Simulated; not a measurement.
Results of a calculation; reference values are marked as such.
Problem. Ionisation of Cf, [Rn] 5f10 7s2, to Cf+, [Rn] 5f10 7s1, under several functionals. Scalar-relativistic Kohn-Sham, spin-polarised, spherical densities, finite nucleus; open shells are filled with parallel spins first (spin-orbit coupling, left out, can overturn this in heavy ions); a radial shooting solver on a logarithmic mesh with Libxc functionals. The NIST Atomic Spectra Database gives 6.282 eV (measured). Rank these functionals by the error of their Delta-SCF ionisation energy: LDA (Slater exchange, Perdew-Zunger correlation); exchange-only B88; RPBE; Wu-Cohen GGA; revPBE; BP86; PBEsol; TASK exchange with Perdew-Wang LDA correlation; PBE.

Solution. From best to worst: PBE 6.262 eV (-0.020); PBEsol 6.244 eV (-0.037); RPBE 6.182 eV (-0.099); Wu-Cohen GGA 6.172 eV (-0.110); revPBE 6.155 eV (-0.127); BP86 6.426 eV (+0.144); LDA (Slater exchange, Perdew-Zunger correlation) 6.562 eV (+0.280); exchange-only B88 5.543 eV (-0.739); TASK exchange with Perdew-Wang LDA correlation 5.412 eV (-0.870). Open shells are spherical and high-spin; term and fine-structure splittings are not resolved. Spin-orbit splitting is averaged out at the scalar-relativistic level.

Run times: 18 timed runs behind this took 0.46 to 0.49 s of wall time each (median 0.48 s), on one thread (processor not recorded).
